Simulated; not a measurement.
All-electron atom: the americium ion Am78+ in [Ne] 3s2 3p5. Method: scalar-relativistic Kohn-Sham, LB94 model potential, spin-polarised, spherical densities, finite nucleus; open shells are filled with parallel spins first (spin-orbit coupling, left out, can overturn this in heavy ions); Fermi nuclear charge, rms radius 5.9048 fm; computed with a radial shooting solver on a logarithmic mesh with Libxc functionals.

Normalised radial functions P(r) = r R(r), r in bohr:

r	2p down	3s down	3p down
0.001115	0.0536	0.7075	0.0310
0.001535	0.0890	0.8468	0.0514
0.002131	0.1491	0.9950	0.0860
0.002935	0.2455	1.1272	0.1414
0.004042	0.4009	1.2167	0.2303
0.005566	0.6458	1.2159	0.3695
0.007665	1.0186	1.0599	0.5788
0.01056	1.5572	0.6785	0.8740
0.01454	2.2743	0.0324	1.2479
0.02002	3.1128	-0.8156	1.6352
0.02757	3.8911	-1.6080	1.8660
0.03796	4.2901	-1.8619	1.6524
0.05228	3.9776	-1.0699	0.7051
0.072	2.9041	0.7596	-0.9319
0.09915	1.5267	2.6149	-2.5278
0.1365	0.5127	3.0672	-2.9783
0.188	0.0932	1.9364	-2.0118
0.259	0.0073	0.6259	-0.7303
0.3566	0.0002	0.0867	-0.1196

2p down: eigenvalue -26566 eV, 0 radial nodes, <r> = 0.0507 bohr, 90 % of the charge inside 0.0828 bohr. 3s down: eigenvalue -12178.0 eV, 2 radial nodes at r = 0.0147, 0.0639 bohr, <r> = 0.133 bohr, 90 % of the charge inside 0.194 bohr. 3p down: eigenvalue -10972.1 eV, 1 radial node at r = 0.0607 bohr, <r> = 0.135 bohr, 90 % of the charge inside 0.201 bohr.

Timing: the run behind this needed 0.15 s on one thread (processor not recorded).
